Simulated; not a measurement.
The structure below was handed to an optimiser as a first guess. [MgF2]+ (intended: bonds Mg1–F2, Mg1–F3), all coordinates scaled by 1.25.

```xyz
3

Mg     0.0000     0.0000     0.0000
F     -0.2654     1.5791    -1.3878
F      0.2654    -1.5791     1.3878
```
Charge +1, spin multiplicity 2.

Question: Does this structure survive relaxation with PBE-D3(BJ)/def2-TZVP, unrestricted, and what comes out?

Answer: After 5 energy evaluations the energy has fallen by 14.8 kcal/mol and the intended bonds are there. The end point (D∞h): minimum.

Final geometry:
```xyz
3

Mg     0.0000     0.0000     0.0000
F     -0.2322     1.3816    -1.2142
F      0.2322    -1.3816     1.2142
```

At the end point <S²> = 0.75. This linear structure has bending modes that are not degenerate, as happens for one component of a Π or Δ state; one real determinant describes such a state only in part. The multiplicity was held at 2; other spin states were not compared, and one may lie lower. Bonds are judged by distance (1.2 times the sum of covalent radii, 1.32 for bridging hydrogen, 1.5 where pieces are held stiffly; atoms across a flat four-ring of two O, N, S or halogen bridges, and doubly bridged s-block atoms, are not joined).
